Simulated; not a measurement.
All-electron atom: Tm I in [Kr] 4d10 4f13 5s1 5p6 6s2 7s1 (not the ground configuration).

All-electron calculation, Dirac Kohn-Sham, PBE, spin-unpolarised, spherical densities, finite nucleus; open shells fill j = l - 1/2 first; Fermi nuclear charge, rms radius 5.2256 fm. Program: a radial shooting solver on a logarithmic mesh with Libxc functionals.

Energy parts (eV):
total: -369492.88
kinetic: 409022.80
electron-nucleus: -915185.20
Hartree: 144464.84
exchange-correlation: -7795.31

Orbitals (lengths in bohr, moments of r in powers of bohr):
1s1/2: occ. 2; eigenvalue (eV) -59213.27; <r^2> 0.0005486; <r^4> 8.083e-07; <1/r> 79.07
2s1/2: occ. 2; eigenvalue (eV) -9992.718; <r^2> 0.008457; <r^4> 0.0001243; <1/r> 19.05
2p1/2: occ. 2; eigenvalue (eV) -9526.291; <r^2> 0.006089; <r^4> 0.00007588; <1/r> 19.03
2p3/2: occ. 4; eigenvalue (eV) -8546.075; <r^2> 0.007304; <r^4> 0.0001047; <1/r> 16.42
3s1/2: occ. 2; eigenvalue (eV) -2252.782; <r^2> 0.05571; <r^4> 0.004693; <1/r> 6.979
3p1/2: occ. 2; eigenvalue (eV) -2047.258; <r^2> 0.05147; <r^4> 0.004199; <1/r> 6.896
3p3/2: occ. 4; eigenvalue (eV) -1840.263; <r^2> 0.05827; <r^4> 0.005333; <1/r> 6.228
3d3/2: occ. 4; eigenvalue (eV) -1489.254; <r^2> 0.04576; <r^4> 0.003726; <1/r> 6.115
3d5/2: occ. 6; eigenvalue (eV) -1444.009; <r^2> 0.04764; <r^4> 0.004010; <1/r> 5.952
4s1/2: occ. 2; eigenvalue (eV) -451.4362; <r^2> 0.2803; <r^4> 0.1145; <1/r> 2.918
4p1/2: occ. 2; eigenvalue (eV) -368.7529; <r^2> 0.2923; <r^4> 0.1281; <1/r> 2.808
4p3/2: occ. 4; eigenvalue (eV) -322.1150; <r^2> 0.3301; <r^4> 0.1635; <1/r> 2.577
4d3/2: occ. 4; eigenvalue (eV) -186.0146; <r^2> 0.3717; <r^4> 0.2261; <1/r> 2.354
4d5/2: occ. 6; eigenvalue (eV) -177.5368; <r^2> 0.3867; <r^4> 0.2449; <1/r> 2.297
4f5/2: occ. 6; eigenvalue (eV) -13.2597; <r^2> 0.7952; <r^4> 1.935; <1/r> 1.724
4f7/2: occ. 7; eigenvalue (eV) -12.0436; <r^2> 0.8349; <r^4> 2.188; <1/r> 1.695
5s1/2: occ. 1; eigenvalue (eV) -62.5413; <r^2> 1.670; <r^4> 4.153; <1/r> 1.096
5p1/2: occ. 2; eigenvalue (eV) -39.8223; <r^2> 2.113; <r^4> 6.962; <1/r> 0.9676
5p3/2: occ. 4; eigenvalue (eV) -33.7873; <r^2> 2.452; <r^4> 9.431; <1/r> 0.8878
6s1/2: occ. 2; eigenvalue (eV) -7.6232; <r^2> 12.90; <r^4> 255.6; <1/r> 0.3741
6p1/2: occ. 0; eigenvalue (eV) -3.8530; <r^2> 21.63; <r^4> 775.8; <1/r> 0.2918
6p3/2: occ. 0; eigenvalue (eV) -3.3480; <r^2> 25.50; <r^4> 1082; <1/r> 0.2692
7s1/2: occ. 1; eigenvalue (eV) -1.3918; <r^2> 93.49; <r^4> 12320; <1/r> 0.1335

The highest occupied level is 7s1/2 at -1.392 eV. The configuration is held as typed, so some empty levels lie below it. Summed over all electrons, <r^2> = 152.9 bohr^2, which gives a Langevin (diamagnetic) susceptibility term of -121 x 10^-6 cm^3/mol. The electron density at the nucleus is 9.493e+05 e/bohr^3.

Timing: the calculation behind this took 0.25 s of wall time on one thread (processor not recorded).
